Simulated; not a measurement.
System: HSe (charge +1, triplet). 
Structure (B3LYP-D3(BJ)/def2-TZVP minimum search):
```xyz
2

Se     0.0000     0.0000    -0.0427
H      0.0000     0.0000     1.4520
```
Charge +1, spin multiplicity 3.

Basis-set convergence of Hartree-Fock and CCSD(T) correlation energies (hartree) with the program. Correlated levels leave the core frozen; radicals and triplets are spin-unrestricted; no spin-orbit term is included. The frozen core is the preceding noble-gas configuration, with the filled d and f shells of earlier blocks. Non-relativistic.

| basis | functions | E(HF) | E(corr, CCSD(T)) |
|---|---|---|---|
| aug-cc-pVDZ | 45 | -2400.06348 | -0.10168 |
| aug-cc-pVTZ | 82 | -2400.13764 | -0.12735 |
| aug-cc-pVQZ | 139 | -2400.14057 | -0.13415 |

### Question
Extrapolate the correlation energy of the two largest sets (X = 3 and 4) as X^-3.

### Answer
E(corr) = (64·(-0.13415) - 27·(-0.12735))/37 = -0.1391 Eh, an estimate of the basis-set limit. The largest set recovers 96.4 % of it.
